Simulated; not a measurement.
Spin polarisation of the 5f8 shell in the curium ion Cm2+. Start: [Rn] 5f(up 4, down 4); electrons of 5f are moved from spin down to spin up, other shells keep equal spins. All-electron calculation, scalar-relativistic Kohn-Sham, PBE, spin-polarised, spherical densities, finite nucleus; Fermi nuclear charge, rms radius of each element as measured or else 0.836 A^(1/3) + 0.57 fm. Program: a radial shooting solver on a logarithmic mesh with Libxc functionals.

moment (Bohr magnetons)  E - E(0) (eV)  e(5f up) (eV)  e(5f down) (eV)  6p down minus up (eV)  6s down minus up (eV)
0                                0.000        -16.860          -16.860                  0.000                 0.000
1                               -0.137        -17.123          -16.576                  0.394                  0.535
2                               -0.547        -17.364          -16.269                  0.788                  1.071
3                               -1.232        -17.582          -15.940                  1.185                  1.609
4                               -2.190        -17.779          -15.587                  1.584                  2.149
5                               -3.424        -17.951          -15.211                  1.987                  2.692
6                               -4.931        -18.099          -14.809                  2.394                  3.240

At moment 6 the spin-polarisation energy is -4.931 eV and the 5f exchange splitting 3.290 eV, that is 0.548 eV per Bohr magneton; E = -I m^2/4 would give I = 0.548 eV.

Time and hardware: 7 timed runs behind this needed 0.32 to 0.33 s of wall time each (median 0.32 s), on one thread (processor not recorded).
